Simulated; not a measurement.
Reactions of CH6BFOSi, SMILES `CBO[SiH2]F`.

Isolated molecules relaxed with PBE0-D4/def2-TZVP; ΔE leaves out vibrations. CCSD(T)/CBS is the MP2 limit (def2-TZVPP, def2-QZVPP) plus CCSD(T) − MP2 in def2-TZVPP, frozen cores. This one scheme is used for every species. DFT in def2-TZVPP. B3LYP here is the variant with VWN-RPA as its local correlation; programs differ in this. Elements past krypton have def2 core potentials. For I, In, Se outer-core shells are correlated without core-valence functions, which leaves a few kJ/mol of doubt a bond. Scalar relativity is left out up to krypton. One conformer a species, not always the lowest.

```json
{"reaction": "`CBO[SiH2]F` + `C=CCC#CC` → `CBCC#CC` + `C=CO[SiH2]F`", "CCSD/CBS(def2) (eV)": "1.78", "B3LYP-D4 (eV)": "1.66", "ωB97X-V (eV)": "1.67"}
{"reaction": "`CBO[SiH2]F` + `[SiH3]N[SiH3]` → `F[SiH2]N([SiH3])[SiH3]` + `CBO`", "CCSD/CBS(def2) (eV)": "0.28", "B3LYP-D4 (eV)": "0.26", "ωB97X-V (eV)": "0.26"}
{"reaction": "`CBO[SiH2]F` + `C=C[SiH](O)I` → `CB[SiH](O)I` + `C=CO[SiH2]F`", "CCSD/CBS(def2) (eV)": "2.39", "B3LYP-D4 (eV)": "2.26", "ωB97X-V (eV)": "2.28"}
{"reaction": "`CBO[SiH2]F` + `NC=[Se]` → `CBNC=[Se]` + `O[SiH2]F`", "CCSD/CBS(def2) (eV)": "0.20", "B3LYP-D4 (eV)": "0.24", "ωB97X-V (eV)": "0.25"}
{"reaction": "`CBO[SiH2]F` + `N=C(F)Cl` → `C/N=C(/F)Cl` + `BO[SiH2]F`", "CCSD/CBS(def2) (eV)": "0.79", "B3LYP-D4 (eV)": "0.75", "ωB97X-V (eV)": "0.77"}
{"reaction": "`CBO[SiH2]F` + `C=S` → `F[SiH2]C=S` + `CBO`", "CCSD/CBS(def2) (eV)": "1.10", "B3LYP-D4 (eV)": "1.05", "ωB97X-V (eV)": "1.05"}
{"reaction": "`CBO[SiH2]F` + `O[SiH]([SiH3])P` → `CB[SiH](O)[SiH3]` + `F[SiH2]OP`", "CCSD/CBS(def2) (eV)": "2.07", "B3LYP-D4 (eV)": "2.04", "ωB97X-V (eV)": "2.03"}
{"reaction": "`CBO[SiH2]F` + CH₃NH₂ → `CBNC` + `O[SiH2]F`", "CCSD/CBS(def2) (eV)": "-0.11", "B3LYP-D4 (eV)": "-0.13", "ωB97X-V (eV)": "-0.12"}
{"reaction": "`CBO[SiH2]F` + `B[SiH2]N` → `B[SiH2]N[SiH2]F` + `CBO`", "CCSD/CBS(def2) (eV)": "0.35", "B3LYP-D4 (eV)": "0.30", "ωB97X-V (eV)": "0.27"}
{"reaction": "`CBO[SiH2]F` + `[NH2][In]([OH])[SH]` → `F[SiH2]OBS` + `[CH3][In]([NH2])[OH]`", "CCSD/CBS(def2) (eV)": "0.36", "B3LYP-D4 (eV)": "0.32", "ωB97X-V (eV)": "0.35"}
```

(1) Give the CCSD(T)/CBS values in the same order. (An estimate is asked.)

Largest T1 diagnostic: 0.017, for `CBNC=[Se]`.

Results:

(1) Computed: 1.74, 0.25, 2.36, 0.17, 0.78, 1.06, 2.09, -0.13, 0.29, 0.33 eV.

Wall times of runs on species here (4 to 15 atoms): PBE0-D4/def2-TZVPP single point (27 runs), 0.6 to 4.5 s each on 2 to 4 threads; B3LYP-D4/def2-TZVPP single point (27 runs), 0.85 to 7.5 s each on 2 to 4 threads; MP2/def2-QZVPP single point (24 runs), 4.9 to 48 s each on 2 to 4 threads; CCSD(T)/def2-QZVPP single point (3 runs), 17 to 36 s each on 2 threads, plus one NVIDIA H100 GPU for 2 of the runs; PBE0-D4/def2-TZVP vibrational analysis (18 runs), 12 s to 7.5 min each on 2 to 4 threads; CCSD(T)/def2-TZVPP single point (27 runs), 1.8 s to 19 min each on 2 to 4 threads, plus one NVIDIA H100 GPU for 2 of the runs. They ran on various AMD EPYC, Arm Neoverse and Intel Xeon processors (where recorded). Some hosts and some GPUs were shared with other jobs. The program was a development build.
